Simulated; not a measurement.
An input meant for B5As6H18⁺, a cluster cut from wurtzite BAs (hydrogen-capped) (charge 1, triplet).

```yaml
crystal:
  periodic: [false, false, false]
  atoms:
    - {symbol: As, position_ang: [0.082327, -1.846935, -1.620675]}
    - {symbol: B, position_ang: [-1.599087, -0.924057, -0.874552]}
    - {symbol: B, position_ang: [0.139388, -1.959185, 1.925961]}
    - {symbol: As, position_ang: [-1.421139, -0.821145, 1.208327]}
    - {symbol: As, position_ang: [-1.559041, 0.993587, -1.620622]}
    - {symbol: B, position_ang: [-1.628536, 1.099198, 1.925694]}
    - {symbol: B, position_ang: [1.847186, -1.001216, -0.966025]}
    - {symbol: As, position_ang: [1.894020, -1.314489, 1.084034]}
    - {symbol: As, position_ang: [1.747919, 1.010138, -1.408743]}
    - {symbol: B, position_ang: [0.054859, 2.100383, -0.965740]}
    - {symbol: As, position_ang: [-0.193180, 2.297092, 1.084342]}
    - {symbol: H, position_ang: [0.078959, -3.310543, -1.284484]}
    - {symbol: H, position_ang: [0.076072, -1.893672, -3.127410]}
    - {symbol: H, position_ang: [-2.595724, -1.499926, -1.239941]}
    - {symbol: H, position_ang: [0.024671, -3.093630, 1.500592]}
    - {symbol: H, position_ang: [0.208931, -1.859017, 3.129815]}
    - {symbol: H, position_ang: [-2.657630, -1.535944, 1.680253]}
    - {symbol: H, position_ang: [-1.602436, 1.011613, -3.127355]}
    - {symbol: H, position_ang: [-2.828850, 1.721447, -1.284547]}
    - {symbol: H, position_ang: [-2.668485, 1.566247, 1.499728]}
    - {symbol: H, position_ang: [-1.507598, 1.109516, 3.129601]}
    - {symbol: H, position_ang: [2.812240, -1.474136, -1.518474]}
    - {symbol: H, position_ang: [3.004591, -2.298231, 1.323951]}
    - {symbol: H, position_ang: [2.503443, -0.087084, 1.715701]}
    - {symbol: H, position_ang: [2.030638, 1.173710, -2.879022]}
    - {symbol: H, position_ang: [2.945032, 1.701866, -0.813261]}
    - {symbol: H, position_ang: [0.126934, 3.172738, -1.518049]}
    - {symbol: H, position_ang: [1.174391, 2.210991, 1.716205]}
    - {symbol: H, position_ang: [-0.489892, 3.750675, 1.324687]}
basis:
  gaussian: {orbitals: def2-SVP, fitting: {mean_field: def2-universal-jkfit}}
total_charge: 1
magnetization: {spin_polarized: true, initial_magnetization: 2}
hamiltonian: {xc: {name: HF}}
correlation: {method: mp2, frozen_orbitals: {As: 0}}
scf: {omitted_lower_state_checks: [starts]}
```

```sh
$ dft run in.yaml --threads 4 --pin off --events-out ev --progress --plain --max-ram 6963MiB
```

Predict how the program answers.

The input was rejected before any iteration. Frozen orbitals are typed for one element alone, and the program wants a count for each (the count typed has to fit that element's core, too).
```
Functional definition: HF
Error: "frozen_orbitals" has no count for B
```

The run behind this (29 atoms in its input) lasted 0.05 s of wall time on 4 threads of Arm Neoverse V2. The host was shared, so the time is rough. The program was a development build.
